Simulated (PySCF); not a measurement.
# Computed structure and properties of Ra(CN)2

System: Ra(CN)2 (singlet); start: displaced along the imaginary mode (C2v). Method: PySCF 2.14.0, RKS TPSS, Ra CRENBL with ECP78, C def2-SVP, N def2-SVP; non-relativistic Hamiltonian with scalar-relativistic core potentials where named; density fitting; no spin-orbit coupling.

Input of the relaxation:

```python
mol = gto.M(atom='''
Ra    -0.01073    -0.02218     0.00000
C      0.10884     0.22506     2.82331
N     -0.00670    -0.01386     4.00338
C      0.10884     0.22506    -2.82331
N     -0.00670    -0.01386    -4.00338''',
    basis={'Ra': 'CRENBL', 'C': 'def2-SVP', 'N': 'def2-SVP'},
    ecp={'Ra': 'CRENBL'},
    charge=0, spin=0)
mf = dft.RKS(mol, xc='TPSS')
mf.grids.atom_grid = (50, 194)
mf = mf.density_fit()  # fitting sets: Ra AutoAux, C def2-universal-JKFIT, N def2-universal-JKFIT
mf.conv_tol = 1e-08; mf.max_cycle = 55
mf.kernel(dm0)  # dm0: converged density of the start geometry
# quasi-Newton relaxation in Cartesian coordinates to a largest gradient under 0.00045 Eh/bohr, steps kept in the point group
```

Run from Python with OMP_NUM_THREADS=2; the lines above give its settings. Where DIIS fails, smearing, a level shift and second-order steps follow.
It took 91 s on 2 threads of Arm Neoverse V1, on a shared host, from the converged density of the start.

Course of the relaxation:

```tsv
step	energy above end (eV)	largest force component within the symmetry (eV/Å)
0	0.3337	2.862
1	0.3213	3.262
2	0.2327	0.245
3	0.2209	0.184
4	0.2083	0.203
5	0.1946	0.232
6	0.1801	0.259
7	0.1654	0.278
25	0.0008	0.096
26	0.0004	0.112
27	0.0003	0.144
28	0.0001	0.085
29	0.0000	0.023
30	0.0000	0.003
```
(The steps between are left out.)

Relaxed geometry (C2v):

```xyz
5

Ra   -0.5236   -1.0828    0.0000
C     0.0842    0.1740    2.3570
N     0.2744    0.5675    3.4523
C     0.0842    0.1740   -2.3570
N     0.2744    0.5675   -3.4523
```

```json
{"contact": "Ra1–C2 (CN)", "Å": "2.739"}
{"contact": "Ra1–C4 (CN)", "Å": "2.739"}
```

On the finer grid (75, 302):

The HOMO is -6.37 eV, the LUMO is -2.74 eV and the dipole about the centre of mass is 10.03 D. The set of Mulliken populations of Ra1 outside the core potential is s 2.18, p 6.07, d 0.46 and the D3(BJ) dispersion energy (not in the energies) is -0.125 eV.

| atom | Mulliken (e) | Löwdin (e) | spin (e) |
| --- | --- | --- | --- |
| Ra1 | 1.29 | 0.97 | 0.00 |
| C2 | -0.48 | -0.39 | 0.00 |
| N3 | -0.17 | -0.10 | 0.00 |
| C4 | -0.48 | -0.39 | 0.00 |
| N5 | -0.17 | -0.10 | 0.00 |

No frequency check is given for this geometry.

Taking off one CN (charge -1, singlet; the rest: singlet) in vacuum, both parts rigid, costs 6.62 eV; the small basis without counterpoise inflates it. Most of it is the attraction of opposite charges; other ways to part are cheaper, and one spin state was tried for the rest.

Rigid scan of CN along the line from its metal:

```tsv
distance to C2 (Å)	energy (eV)
2.44	0.394
2.54	0.157
2.64	0.035
2.74	0.000
2.84	0.028
2.94	0.103
3.14	0.340
3.44	0.792
3.84	1.401
4.34	2.044
```

One start shape was tried, so this needn't be the lowest isomer.
